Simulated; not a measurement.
All-electron atom: the rutherfordium ion Rf+ in [Rn] 5f14 6d3 (not the ground configuration).

All-electron calculation, scalar-relativistic Kohn-Sham, PBEsol, spin-polarised, spherical densities, point nucleus; open shells are filled with parallel spins first (spin-orbit coupling, left out, can overturn this in heavy ions). Program: a radial shooting solver on a logarithmic mesh with Libxc functionals.

Energy parts (eV):
part                       energy
total                 -1048062.43
kinetic                1322248.70
electron-nucleus      -2735728.03
Hartree                 381328.05
exchange-correlation    -15911.16

Orbitals (lengths in bohr, moments of r in powers of bohr; r(max) is where P^2 peaks; r(90%) holds 90 % of the orbital's charge):
[
 {"orbital": "1s up", "occ.": "1", "eigenvalue (eV)": "-158273.0", "<r^4>": "9.740e-08", "r(90%)": "0.0211", "r(max)": "0.006311", "<r>": "0.01119"},
 {"orbital": "1s down", "occ.": "1", "eigenvalue (eV)": "-158273.0", "<r^4>": "9.740e-08", "r(90%)": "0.0211", "r(max)": "0.006311", "<r>": "0.01119"},
 {"orbital": "2s up", "occ.": "1", "eigenvalue (eV)": "-31106.39", "<r^4>": "0.00001248", "r(90%)": "0.0739", "r(max)": "0.03933", "<r>": "0.04697"},
 {"orbital": "2s down", "occ.": "1", "eigenvalue (eV)": "-31106.35", "<r^4>": "0.00001248", "r(90%)": "0.0739", "r(max)": "0.03933", "<r>": "0.04697"},
 {"orbital": "2p up", "occ.": "3", "eigenvalue (eV)": "-24410.99", "<r^4>": "0.00001338", "r(90%)": "0.0752", "r(max)": "0.03522", "<r>": "0.04577"},
 {"orbital": "2p down", "occ.": "3", "eigenvalue (eV)": "-24410.95", "<r^4>": "0.00001338", "r(90%)": "0.0752", "r(max)": "0.03522", "<r>": "0.04577"},
 {"orbital": "3s up", "occ.": "1", "eigenvalue (eV)": "-8152.970", "<r^4>": "0.0004408", "r(90%)": "0.180", "r(max)": "0.1127", "<r>": "0.1219"},
 {"orbital": "3s down", "occ.": "1", "eigenvalue (eV)": "-8152.965", "<r^4>": "0.0004408", "r(90%)": "0.180", "r(max)": "0.1127", "<r>": "0.1219"},
 {"orbital": "3p up", "occ.": "3", "eigenvalue (eV)": "-6347.046", "<r^4>": "0.0005953", "r(90%)": "0.194", "r(max)": "0.1191", "<r>": "0.1295"},
 {"orbital": "3p down", "occ.": "3", "eigenvalue (eV)": "-6347.042", "<r^4>": "0.0005953", "r(90%)": "0.194", "r(max)": "0.1191", "<r>": "0.1295"},
 {"orbital": "3d up", "occ.": "5", "eigenvalue (eV)": "-5093.910", "<r^4>": "0.0004700", "r(90%)": "0.184", "r(max)": "0.09804", "<r>": "0.1187"},
 {"orbital": "3d down", "occ.": "5", "eigenvalue (eV)": "-5093.891", "<r^4>": "0.0004700", "r(90%)": "0.184", "r(max)": "0.09804", "<r>": "0.1187"},
 {"orbital": "4s up", "occ.": "1", "eigenvalue (eV)": "-2225.780", "<r^4>": "0.008420", "r(90%)": "0.373", "r(max)": "0.2498", "<r>": "0.2610"},
 {"orbital": "4s down", "occ.": "1", "eigenvalue (eV)": "-2225.755", "<r^4>": "0.008420", "r(90%)": "0.373", "r(max)": "0.2498", "<r>": "0.2610"},
 {"orbital": "4p up", "occ.": "3", "eigenvalue (eV)": "-1640.447", "<r^4>": "0.01276", "r(90%)": "0.414", "r(max)": "0.2740", "<r>": "0.2877"},
 {"orbital": "4p down", "occ.": "3", "eigenvalue (eV)": "-1640.424", "<r^4>": "0.01276", "r(90%)": "0.414", "r(max)": "0.2740", "<r>": "0.2877"},
 {"orbital": "4d up", "occ.": "5", "eigenvalue (eV)": "-1162.935", "<r^4>": "0.01558", "r(90%)": "0.437", "r(max)": "0.2765", "<r>": "0.2970"},
 {"orbital": "4d down", "occ.": "5", "eigenvalue (eV)": "-1162.907", "<r^4>": "0.01558", "r(90%)": "0.437", "r(max)": "0.2765", "<r>": "0.2970"},
 {"orbital": "4f up", "occ.": "7", "eigenvalue (eV)": "-692.5646", "<r^4>": "0.01513", "r(90%)": "0.436", "r(max)": "0.2349", "<r>": "0.2851"},
 {"orbital": "4f down", "occ.": "7", "eigenvalue (eV)": "-692.5407", "<r^4>": "0.01513", "r(90%)": "0.436", "r(max)": "0.2349", "<r>": "0.2851"},
 {"orbital": "5s up", "occ.": "1", "eigenvalue (eV)": "-531.9016", "<r^4>": "0.1312", "r(90%)": "0.738", "r(max)": "0.5039", "<r>": "0.5240"},
 {"orbital": "5s down", "occ.": "1", "eigenvalue (eV)": "-531.8460", "<r^4>": "0.1312", "r(90%)": "0.738", "r(max)": "0.5039", "<r>": "0.5240"},
 {"orbital": "5p up", "occ.": "3", "eigenvalue (eV)": "-341.9300", "<r^4>": "0.2310", "r(90%)": "0.851", "r(max)": "0.5695", "<r>": "0.5997"},
 {"orbital": "5p down", "occ.": "3", "eigenvalue (eV)": "-341.8897", "<r^4>": "0.2310", "r(90%)": "0.851", "r(max)": "0.5695", "<r>": "0.5997"},
 {"orbital": "5d up", "occ.": "5", "eigenvalue (eV)": "-174.9964", "<r^4>": "0.4320", "r(90%)": "0.997", "r(max)": "0.6318", "<r>": "0.6881"},
 {"orbital": "5d down", "occ.": "5", "eigenvalue (eV)": "-174.9592", "<r^4>": "0.4311", "r(90%)": "0.997", "r(max)": "0.6318", "<r>": "0.6880"},
 {"orbital": "5f up", "occ.": "7", "eigenvalue (eV)": "-23.2249", "<r^4>": "2.450", "r(90%)": "1.50", "r(max)": "0.7419", "<r>": "0.9479"},
 {"orbital": "5f down", "occ.": "7", "eigenvalue (eV)": "-22.9568", "<r^4>": "2.272", "r(90%)": "1.47", "r(max)": "0.7414", "<r>": "0.9385"},
 {"orbital": "6s up", "occ.": "1", "eigenvalue (eV)": "-83.5655", "<r^4>": "3.057", "r(90%)": "1.62", "r(max)": "1.044", "<r>": "1.141"},
 {"orbital": "6s down", "occ.": "1", "eigenvalue (eV)": "-83.1143", "<r^4>": "2.988", "r(90%)": "1.61", "r(max)": "1.042", "<r>": "1.136"},
 {"orbital": "6p up", "occ.": "3", "eigenvalue (eV)": "-39.6835", "<r^4>": "9.068", "r(90%)": "2.13", "r(max)": "1.287", "<r>": "1.470"},
 {"orbital": "6p down", "occ.": "3", "eigenvalue (eV)": "-38.6131", "<r^4>": "8.634", "r(90%)": "2.11", "r(max)": "1.280", "<r>": "1.455"},
 {"orbital": "6d up", "occ.": "3", "eigenvalue (eV)": "-8.5935", "<r^4>": "109.8", "r(90%)": "3.99", "r(max)": "1.952", "<r>": "2.554"},
 {"orbital": "6d down", "occ.": "0", "eigenvalue (eV)": "-6.6576", "<r^4>": "116.7", "r(90%)": "4.02", "r(max)": "1.905", "<r>": "2.556"},
 {"orbital": "7s up", "occ.": "0", "eigenvalue (eV)": "-12.1517", "<r^4>": "165.1", "r(90%)": "4.42", "r(max)": "2.670", "<r>": "3.057"},
 {"orbital": "7s down", "occ.": "0", "eigenvalue (eV)": "-10.1122", "<r^4>": "176.3", "r(90%)": "4.49", "r(max)": "2.689", "<r>": "3.093"},
 {"orbital": "7p up", "occ.": "0", "eigenvalue (eV)": "-6.1016", "<r^4>": "719.5", "r(90%)": "6.42", "r(max)": "3.759", "<r>": "4.380"}
]

The highest occupied level is 6d up at -8.593 eV. The configuration is held as typed, so some empty levels lie below it. Summed over all electrons, <r^2> = 67.34 bohr^2, which gives a Langevin (diamagnetic) susceptibility term of -53.3 x 10^-6 cm^3/mol. Spin moment in Bohr magnetons: 3.

Time and hardware: the run behind this needed 0.48 s of wall time on one thread (processor not recorded).
